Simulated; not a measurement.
# Molecular dynamics of CH$_{8}$OSi$_{2}$

Input:

```yaml
crystal:
  periodic: [false, false, false]
  atoms:
    - { symbol: Si, position_ang: [0.008575, 0.009136, 0.065602] }
    - { symbol: O, position_ang: [0.119299, -0.439359, 1.688336] }
    - { symbol: Si, position_ang: [-1.305804, -0.491262, 2.590056] }
    - { symbol: H, position_ang: [-2.26025, -1.425779, 2.039358] }
    - { symbol: H, position_ang: [-0.945475, -0.91103, 3.918334] }
    - { symbol: H, position_ang: [-1.947192, 0.801665, 2.656466] }
    - { symbol: C, position_ang: [1.739187, 0.017281, -0.625423] }
    - { symbol: H, position_ang: [2.209842, -0.964815, -0.529431] }
    - { symbol: H, position_ang: [1.732546, 0.281727, -1.686783] }
    - { symbol: H, position_ang: [2.371976, 0.741287, -0.105298] }
    - { symbol: H, position_ang: [-0.584557, 1.320186, -0.075542] }
    - { symbol: H, position_ang: [-0.814748, -0.919735, -0.675976] }
basis:
  gaussian: { orbitals: STO-3G }
hamiltonian:
  xc: cam_b3lyp
  dispersion: d4
md:
  timestep: 1.0
  n_steps: 500
  ensemble: nvt_langevin
  temperature: 300.0
  initial_velocities: maxwell_boltzmann
  seed: 426596
  friction: 0.005
```

Launched with:

```bash
$ dft run input.yaml --threads 1 --pin off --max-ram 2048MiB --backend cpu --events-out ev --progress --plain --runs-dir out
```

It starts from a relaxed structure.

Output, in part (step lines, the closing report, with atoms numbered from 0):

```
md step     0: t =     0.00 fs  T =   275.0 K  F+E_penalty+E_count = -18744.49994825 eV  E_kin = 0.426558 eV  (21 SCF iters)
[... lines left out ...]
Total energy: -18744.23666241 eV, -688.8379920437 hartree
Atom 0 at     0.724218    -0.214093    -0.014097 Å, force     0.705467    -0.998357    -0.807850 eV/Å
Atom 1 at     0.879017    -1.066679     1.406171 Å, force     0.230757    -0.663023     0.404477 eV/Å
Atom 2 at    -0.182152    -0.880810     2.699965 Å, force     1.237957     1.682300    -0.195196 eV/Å
Atom 3 at    -1.480416    -1.145803     2.223356 Å, force    -1.102922    -0.263351     0.043978 eV/Å
Atom 4 at     0.205865    -1.784704     3.776679 Å, force    -0.134091     0.392724    -0.333573 eV/Å
Atom 5 at    -0.102132     0.576854     3.052656 Å, force    -0.270461    -1.342630     0.211268 eV/Å
Atom 6 at     2.208863    -0.746013    -1.071112 Å, force    -0.124208    -0.146669    -0.759773 eV/Å
Atom 7 at     2.153902    -1.797814    -1.387705 Å, force    -0.330745     0.135630     0.144247 eV/Å
Atom 8 at     2.330213    -0.166679    -2.015179 Å, force    -0.266310    -0.148663     0.793324 eV/Å
Atom 9 at     3.157604    -0.682607    -0.530863 Å, force    -0.086563     0.322140     0.219415 eV/Å
Atom 10 at     0.778464     1.167106     0.189014 Å, force     0.180230     1.365912     0.330282 eV/Å
Atom 11 at    -0.532071    -0.410755    -0.694502 Å, force    -0.039112    -0.336015    -0.050599 eV/Å
Dipole moment:    -0.132066     0.022861     0.076326 e Å
```

The steps, from the saved trajectory:

| time (fs) | T (K) | potential energy less start (eV) |
| --- | --- | --- |
| 0 | 275 | 0.000 |
| 16 | 183 | 0.217 |
| 32 | 174 | 0.255 |
| 48 | 177 | 0.254 |
| 64 | 229 | 0.227 |
| 80 | 229 | 0.212 |
| 96 | 188 | 0.307 |
| 112 | 212 | 0.295 |
| 128 | 207 | 0.263 |
| 144 | 206 | 0.280 |
| 160 | 221 | 0.190 |
| 176 | 227 | 0.221 |
| 192 | 157 | 0.369 |
| 208 | 215 | 0.253 |
| 224 | 228 | 0.180 |
| 240 | 204 | 0.230 |
| 256 | 188 | 0.227 |
| 272 | 171 | 0.297 |
| 288 | 195 | 0.207 |
| 304 | 201 | 0.241 |
| 320 | 174 | 0.252 |
| 336 | 199 | 0.323 |
| 352 | 215 | 0.272 |
| 368 | 215 | 0.264 |
| 384 | 169 | 0.279 |
| 400 | 249 | 0.199 |
| 416 | 240 | 0.220 |
| 432 | 213 | 0.230 |
| 448 | 180 | 0.259 |
| 464 | 180 | 0.232 |
| 480 | 138 | 0.241 |
| 496 | 168 | 0.267 |

The run went to its last step. The mean temperature of the second half is 34 % below the set value. A run of 0.5 ps of so small a system gives no equilibrium averages. Limits of this set-up: minimal basis.

The same pairs are bonded in the first frame and the last. Pairs count as bonded within 1.25 times the sum of covalent radii (0.12 Å more for H–H).

Last frame:

```xyz
12
Properties=species:S:1:pos:R:3
Si 0.724 -0.214 -0.014
O 0.879 -1.067 1.406
Si -0.182 -0.881 2.700
H -1.480 -1.146 2.223
H 0.206 -1.785 3.777
H -0.102 0.577 3.053
C 2.209 -0.746 -1.071
H 2.154 -1.798 -1.388
H 2.330 -0.167 -2.015
H 3.158 -0.683 -0.531
H 0.778 1.167 0.189
H -0.532 -0.411 -0.695
```

Time of the run: 21 min on 1 thread of Arm Neoverse V1, with other jobs on the host, peak memory 0.086 GiB.
